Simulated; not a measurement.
Cost and result up the ladder for MnCl naphthalocyanine (C₄₈H₂₄ClMnN₈) (82 atoms). Total charge 0; quintet. Geometry: PBE-D4/def2-SVP.

Cartesian coordinates in Å:
```
C -2.885 2.360 -8.262
C -3.312 3.568 -7.646
C -3.114 3.768 -6.289
C -2.481 2.776 -5.482
C -2.270 2.976 -4.088
C -1.641 1.976 -3.364
C -1.213 0.763 -3.983
C -1.406 0.532 -5.335
C -2.044 1.540 -6.112
C -2.267 1.372 -7.512
C -0.603 -0.042 -2.932
N -0.093 -1.245 -3.148
C 0.448 -1.987 -2.194
N 0.593 -1.670 -0.854
C 1.210 -2.729 -0.210
N 1.527 -2.825 1.072
C 1.273 -1.873 1.957
N 0.668 -0.648 1.733
C 0.596 0.039 2.933
N 0.087 1.242 3.148
C -0.457 1.983 2.195
N -0.589 1.672 0.852
C -1.217 2.726 0.211
N -1.531 2.823 -1.072
C -1.278 1.870 -1.956
N -0.663 0.650 -1.734
C -1.513 3.771 1.184
C -2.125 5.008 1.060
C -2.264 5.817 2.223
C -2.877 7.104 2.166
C -3.006 7.887 3.302
C -2.526 7.417 4.556
C -1.925 6.172 4.652
C -1.773 5.336 3.505
C -1.153 4.057 3.595
C -1.031 3.299 2.441
C 1.178 -0.780 3.989
C 1.346 -0.560 5.347
C 1.967 -1.575 6.129
C 2.177 -1.413 7.531
C 2.784 -2.405 8.284
C 3.213 -3.613 7.667
C 3.026 -3.808 6.308
C 2.405 -2.811 5.498
C 2.212 -3.003 4.100
C 1.608 -1.992 3.371
C 1.476 -3.788 -1.176
C 2.063 -5.037 -1.047
C 2.184 -5.855 -2.206
C 2.785 -7.148 -2.146
C 2.901 -7.936 -3.280
C 2.420 -7.467 -4.533
C 1.829 -6.217 -4.632
C 1.691 -5.374 -3.488
C 1.089 -4.088 -3.581
C 0.992 -3.317 -2.433
H -3.047 2.212 -9.341
H -3.801 4.346 -8.251
H -3.443 4.703 -5.809
H -2.595 3.906 -3.598
H -1.070 -0.407 -5.800
H -1.935 0.436 -7.987
H -2.491 5.360 0.084
H -3.248 7.466 1.194
H -3.481 8.878 3.237
H -2.633 8.048 5.451
H -1.552 5.807 5.621
H -0.777 3.681 4.558
H 1.010 0.380 5.811
H 1.845 -0.476 8.006
H 2.938 -2.260 9.364
H 3.695 -4.394 8.275
H 3.358 -4.742 5.828
H 2.539 -3.932 3.611
H 2.432 -5.387 -0.072
H 3.158 -7.508 -1.175
H 3.369 -8.930 -3.214
H 2.518 -8.101 -5.427
H 1.456 -5.851 -5.601
H 0.713 -3.712 -4.545
Mn 0.258 0.119 -0.054
Cl 2.290 1.056 -0.481
```

The program on 11 threads of AMD EPYC 7R13 on a shared host and a whole NVIDIA H100 80GB HBM3. Times are rough, and most runs start from the orbitals of an earlier one. PBE0-D4/def2-TZVP serves as the yardstick here, not as an exact answer. Differences are given only for rows in sets of like size (and for xTB, whose basis is part of the method), since another set adds its own error. Binding counts from free atoms at the same level (C triplet, N quartet, H doublet, Mn sextet, Cl doublet; other spins of the atoms weren't run), without zero-point energy or a counterpoise term.

Single mean-field runs in def2-SVP, def2-TZVP are fitted with def2-universal-jkfit.

Run but left out: HF/STO-3G, MP2/def2-SVP (⟨S²⟩ 12.24 to 15.37, where a pure state has 6.00).

```
                            level  functions  wall time  binding energy per atom (eV)  difference from PBE0-D4/def2-TZVP (eV)
                  PBE-D4/def2-SVP        953       12 s                          6.00                                       –
                 PBE-D4/def2-TZVP       1962       19 s                          5.89                                    0.18
revPBE-D4/def2-TZVP (with forces)       1962       22 s                          5.73                                    0.02
                 PBE0-D4/def2-SVP        953       23 s                          5.82                                       –
r2SCAN-D4/def2-TZVP (with forces)       1962       27 s                          5.64                                   -0.07
                PBE0-D4/def2-TZVP       1962       38 s                          5.71                                    0.00
```
